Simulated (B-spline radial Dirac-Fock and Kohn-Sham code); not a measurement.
# Atomic bohrium: differential elastic cross section for positrons at 5.12 keV

Model: relativistic (Dirac) partial waves in the static field of the Dirac-Fock atom, without polarisation or absorption potentials. Program: a B-spline atomic structure program.

```tsv
θ (°)	dσ/dΩ (Å²/sr)
5	12.4
10	1.86
15	0.584
20	0.265
25	0.143
30	0.0859
35	0.0552
40	0.0375
45	0.0265
50	0.0194
55	0.0147
60	0.0114
65	0.00900
70	0.00727
75	0.00599
80	0.00501
85	0.00426
90	0.00367
95	0.00320
100	0.00282
105	0.00252
110	0.00227
115	0.00206
120	0.00189
125	0.00175
130	0.00163
135	0.00153
140	0.00144
145	0.00138
150	0.00132
155	0.00127
160	0.00124
165	0.00121
170	0.00119
175	0.00118
```

The total elastic cross section is 1.49 Å², the first transport cross section 0.0656 Å² and the second, weighted with (3/2) sin²θ, 0.132 Å². The mean deflection is ⟨1 − cos θ⟩ = 0.0441, and 0.87 % of the collisions scatter beyond 90°.

Values without a named source are computed, but for edge energies of neutral atoms, which are taken from tables.
